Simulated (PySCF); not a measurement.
Planning a shielding job on `CC#CCC(=O)O[SiH3]`.

Method: GIAO PBE0/pcSseg-1 NMR shielding, non-relativistic, gas phase (PySCF 2.14.0, density-fitted response routines). Geometry: PBE0-D3(BJ)/def2-SVP. Work: shieldings, charges and field gradients, density fitting. A driver script takes a list of jobs; this job's settings line and coordinates (Å) are shown.

Command:
```bash
OMP_NUM_THREADS=1 python probes_run.py task.json out
```

Input:
```
{"job": {"kind": "nmr", "xc": "PBE0", "basis": "pcSseg-1"}, "charge": 0, "multiplicity": 1}
C      3.325940     0.719950     0.431021
C      2.147768    -0.105570     0.224279
C      1.162616    -0.789695     0.056801
C     -0.011162    -1.620597    -0.161503
C     -1.288010    -0.867016    -0.474126
O     -2.105754    -1.244276    -1.274370
O     -1.455564     0.239063     0.247700
Si    -2.887891     1.146587    -0.038030
H      3.950717     0.323826     1.246798
H      3.043382     1.750878     0.695619
H      3.947093     0.764060    -0.477113
H     -0.222128    -2.221044     0.742571
H      0.144817    -2.336462    -0.982093
H     -4.085199     0.337732     0.311691
H     -2.742556     2.293048     0.896169
H     -2.928107     1.615978    -1.447280
```

Hardware: one thread, Arm Neoverse V2 (aarch64) (shared host). PySCF's memory limit was set to 2000 MB.

Q: How large is the basis?

A: 183 functions for 68 electrons, with 970 fitting functions; the fitted three-index integrals, 970 × 183 × 184/2 numbers of 8 bytes, come to 120 MiB.

Question: Which is nearest to the wall time?
A. 0.42 s
B. 25 s
C. 3.1 s

Answer: B. The run took 25 s. The SCF took 16 cycles.

Q: How much memory does it need at the peak?

A: About 0.93 GiB. Peak memory is the resident size of the whole Python process, interpreter and libraries included.

Q: At this speed, how long would 100 such jobs take on 8 cores, one job a core?

A: 100/8 gives 13 rounds of 25 s, about 5.4 min of wall time and 0.69 core-hours, if the jobs don't slow each other.

The SCF part of the output:
```
coarse grid: 14192 points
cycle   1  E = -634.4597967162  dE =  1.109e+00  |g| = 9.554e-01  |ddm| = 4.065e+00
cycle   2  E = -634.1517051006  dE =  3.081e-01  |g| = 1.617e+00  |ddm| = 2.007e+00
cycle   3  E = -634.6181807368  dE = -4.665e-01  |g| = 2.716e-01  |ddm| = 1.375e+00
cycle   4  E = -634.6311312819  dE = -1.295e-02  |g| = 1.013e-01  |ddm| = 2.551e-01
cycle   5  E = -634.6328533350  dE = -1.722e-03  |g| = 2.750e-02  |ddm| = 7.760e-02
cycle   6  E = -634.6330053473  dE = -1.520e-04  |g| = 1.172e-02  |ddm| = 3.026e-02
cycle   7  E = -634.6330352792  dE = -2.993e-05  |g| = 3.656e-03  |ddm| = 9.901e-03
cycle   8  E = -634.6330382594  dE = -2.980e-06  |g| = 4.193e-04  |ddm| = 3.094e-03
final grid: 133360 points
cycle   9  E = -634.7016002586  dE = -1.499e-05  |g| = 1.194e-02  |ddm| = 4.533e-02
cycle  10  E = -634.7015620801  dE =  3.818e-05  |g| = 1.892e-02  |ddm| = 2.201e-02
cycle  11  E = -634.7016252513  dE = -6.317e-05  |g| = 2.534e-03  |ddm| = 1.382e-02
cycle  12  E = -634.7016264672  dE = -1.216e-06  |g| = 5.128e-04  |ddm| = 1.886e-03
cycle  13  E = -634.7016265175  dE = -5.031e-08  |g| = 1.170e-04  |ddm| = 4.484e-04
cycle  14  E = -634.7016265196  dE = -2.038e-09  |g| = 7.415e-05  |ddm| = 1.250e-04
cycle  15  E = -634.7016265208  dE = -1.240e-09  |g| = 1.374e-05  |ddm| = 5.904e-05
cycle  16  E = -634.7016265208  dE = -4.388e-11  |g| = 2.564e-06  |ddm| = 1.252e-05
converged SCF energy = -634.7016265208
```

On the final grid dE counts from the start density on that grid.

Times come from a shared host and carry two figures at best.
